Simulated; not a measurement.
A nudged elastic band was laid between two geometries of CH₈AlISi₂ (13 atoms, charge 0, multiplicity 1).

Method: RKS B3LYP-D4/def2-SVP.

```
movable images  : 5
climbing image  : yes
spring          : 5.0 eV/Å²
optimiser       : quadratic models (default)
start path      : through a guess of the saddle point
force threshold : 0.03 eV/Å
iteration limit : 50
end points      : relaxed
```

First end point:

```xyz
13
Properties=species:S:1:pos:R:3
Al -0.921 2.323 0.078
C -0.841 0.520 0.954
Si 0.749 -0.251 0.390
Si 0.637 -2.284 -0.778
I 1.561 1.426 -1.396
H -0.334 3.552 0.888
H -1.932 2.508 -1.129
H -0.848 0.606 2.053
H -1.702 -0.092 0.637
H 1.845 -0.210 1.397
H 1.963 -2.606 -1.377
H -0.386 -2.147 -1.854
H 0.230 -3.379 0.153
```

Last end point:

```xyz
13
Properties=species:S:1:pos:R:3
Al -1.735 1.187 1.027
C -0.149 1.425 -0.115
Si 1.163 0.097 0.021
Si 0.343 -2.018 -0.593
I 3.095 0.577 -1.490
H -3.020 0.476 0.431
H -1.707 1.708 2.524
H -0.471 1.471 -1.171
H 0.329 2.389 0.140
H 1.726 0.058 1.402
H 1.401 -3.061 -0.464
H -0.151 -1.969 -1.999
H -0.804 -2.374 0.302
```

Question: What changes between the two ends?

Answer: No bond is made or broken. The dihedral H8–C2–Si3–Si4 goes from 119 to -61°.

Question: What energy profile does the band end with?

Answer: The run converged. The highest image is number 4 of 0 to 6, 0.262 eV above the first end and 0.071 eV above the last; the last end lies 0.190 eV above the first. A vibrational analysis at the climbing image gives one clearly imaginary mode, 42i cm⁻¹: a first-order saddle point.

```json
{"image": "0", "path coordinate (Å)": "0.00", "energy (eV)": "0.000", "dihedral H8–C2–Si3–Si4 (°)": "119"}
{"image": "1", "path coordinate (Å)": "1.62", "energy (eV)": "0.018", "dihedral H8–C2–Si3–Si4 (°)": "91"}
{"image": "2", "path coordinate (Å)": "3.25", "energy (eV)": "0.139", "dihedral H8–C2–Si3–Si4 (°)": "61"}
{"image": "3", "path coordinate (Å)": "4.87", "energy (eV)": "0.220", "dihedral H8–C2–Si3–Si4 (°)": "33"}
{"image": "4", "path coordinate (Å)": "6.50", "energy (eV)": "0.262", "dihedral H8–C2–Si3–Si4 (°)": "1"}
{"image": "5", "path coordinate (Å)": "8.47", "energy (eV)": "0.217", "dihedral H8–C2–Si3–Si4 (°)": "-37"}
{"image": "6", "path coordinate (Å)": "10.44", "energy (eV)": "0.190", "dihedral H8–C2–Si3–Si4 (°)": "-61"}
```

Question: What is the geometry of the highest image?

Answer: 
```xyz
13
Properties=species:S:1:pos:R:3
Al -1.212 1.949 1.328
C -0.889 0.881 -0.289
Si 0.814 0.067 -0.268
Si 0.721 -2.273 -0.453
I 2.199 0.902 -2.168
H -1.460 1.187 2.697
H -1.187 3.532 1.267
H -1.640 0.074 -0.368
H -0.975 1.502 -1.195
H 1.593 0.459 0.950
H 2.088 -2.865 -0.398
H 0.073 -2.618 -1.751
H -0.104 -2.832 0.662
```

Question: What are the harmonic wavenumbers there?

Answer: 42i, 63, 86, 103, 114, 155, 164, 324, 381, 429, 503, 511, 559, 638, 660, 725, 742, 787, 811, 876, 936, 941, 947, 972, 1370, 1930, 1940, 2170, 2201, 2221, 2233, 3031, 3105 cm⁻¹.

Time of the run: 12 min on 2 threads of Arm Neoverse V1 (shared host), peak memory 0.39 GiB.
